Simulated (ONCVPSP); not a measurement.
neptunium ONCV: all-electron and pseudo phase curves

ONCVPSP 4.0.1 input, shortened (lines: element, Z, core and valence counts, functional; n l f; lmax; l rc ep ncon nbas qcut; lloc lpopt rc5 dvloc0; l nproj debl; icmod fcfact rcfact), PBEsol, scalar-relativistic:

```
  Np 93.00   15    3  -116133      upf
    1    0    2.00
    2    0    2.00
    2    1    6.00
    3    0    2.00
    3    1    6.00
    3    2   10.00
    4    0    2.00
    4    1    6.00
    4    2   10.00
    4    3   14.00
    5    0    2.00
    5    1    6.00
    5    2   10.00
    6    0    2.00
    6    1    6.00
    5    3    4.00
    6    2    2.00
    7    0    1.00
    3
    0    3.75    0.00    4    7    1.30
    1    4.05    0.19    4    7    1.60
    2    3.35    0.00    5    9    5.30
    3    1.15    0.00    4    7    8.50
    4    5    1.05    0.00
    0    2    3.40
    1    2    2.60
    2    2    0.50
    3    2    1.60
    1    0.15    0.00
```

In the p channel the program set the typed energies aside and used 0.050, 2.650 Ha.

The phase is arctan(r·R′/R) of the radial function R(r), unwrapped; energies in Ha, scanned from -2 to 5 Ha. A pole is an energy at which the radial function vanishes at the test radius. The pseudo phase is shifted by a multiple of π to meet the all-electron one at the reference energy, and phase errors are pseudo minus all-electron; the curves can meet again beyond the range given. Levels narrower than the energy grid can be missing from the lists of poles. n/a: not evaluated, since a narrow level or a reset projector energy made the automatic matching unsafe.

| channel | radius (bohr) | reference energy (Ha) | poles, all-electron | poles, pseudo | unbroken range about the reference energy with phases within 0.05 rad | phase error 1 Ha above the reference energy (rad) |
| --- | --- | --- | --- | --- | --- | --- |
| s | 3.81 | -0.15 | 0.35, 2.58 | -0.49, 0.34, 2.52, 4.13 | n/a | n/a |
| p | 4.12 | 0.05 | -0.84, 0.65, 2.66 | 0.54, 0.97, 2.66, 4.34 | -0.7 to 0.5 | -3.039 |
| d | 3.40 | -0.07 | 0.24, 2.44 | 0.24, 2.43 | below 3.6 | +0.002 |
| f | 1.17 | -0.13 | 3.79 | 3.80 | the whole range | -0.000 |

Note: ghosts flagged at negative energy: s at -355.4 eV, s at -13.5 eV, p at -255.1 eV, f at -5899.3 eV (a further GHOST(-) flag falls on a real empty level of the atom); GHOST(+) flagged for d at 5.3 eV, p at 22.5 eV, s at 113.8 eV. A true bound ghost makes a file unfit for plane-wave use.

Phases in the f channel:

| E (Ha) | all-electron | pseudo |
| --- | --- | --- |
| -1.98 | 0.385 | 0.385 |
| -1.80 | 0.263 | 0.263 |
| -1.62 | 0.127 | 0.127 |
| -1.44 | -0.021 | -0.020 |
| -1.26 | -0.174 | -0.174 |
| -1.08 | -0.328 | -0.328 |
| -0.90 | -0.474 | -0.474 |
| -0.72 | -0.608 | -0.608 |
| -0.54 | -0.728 | -0.728 |
| -0.36 | -0.832 | -0.832 |
| -0.18 | -0.923 | -0.923 |
| 0.00 | -1.000 | -1.000 |
| 0.18 | -1.068 | -1.068 |
| 0.36 | -1.126 | -1.126 |
| 0.54 | -1.176 | -1.176 |
| 0.72 | -1.220 | -1.220 |
| 0.90 | -1.259 | -1.259 |
| 1.08 | -1.294 | -1.294 |
| 1.26 | -1.325 | -1.325 |
| 1.44 | -1.353 | -1.353 |
| 1.62 | -1.378 | -1.378 |
| 1.80 | -1.401 | -1.401 |
| 1.98 | -1.422 | -1.422 |
| 2.16 | -1.441 | -1.441 |
| 2.34 | -1.459 | -1.459 |
| 2.52 | -1.476 | -1.476 |
| 2.70 | -1.491 | -1.491 |
| 2.88 | -1.506 | -1.506 |
| 3.06 | -1.520 | -1.520 |
| 3.24 | -1.533 | -1.533 |
| 3.42 | -1.546 | -1.546 |
| 3.60 | -1.558 | -1.558 |
| 3.78 | -1.570 | -1.570 |
| 3.96 | -1.581 | -1.581 |
| 4.14 | -1.592 | -1.592 |
| 4.32 | -1.603 | -1.603 |
| 4.50 | -1.614 | -1.613 |
| 4.68 | -1.625 | -1.624 |
| 4.86 | -1.635 | -1.634 |

The phases are scanned on a grid, which can step over a narrow ghost, so a range of agreement may be shorter than given.

The ONCVPSP run behind this took 8.9 s on one thread (processor not recorded).
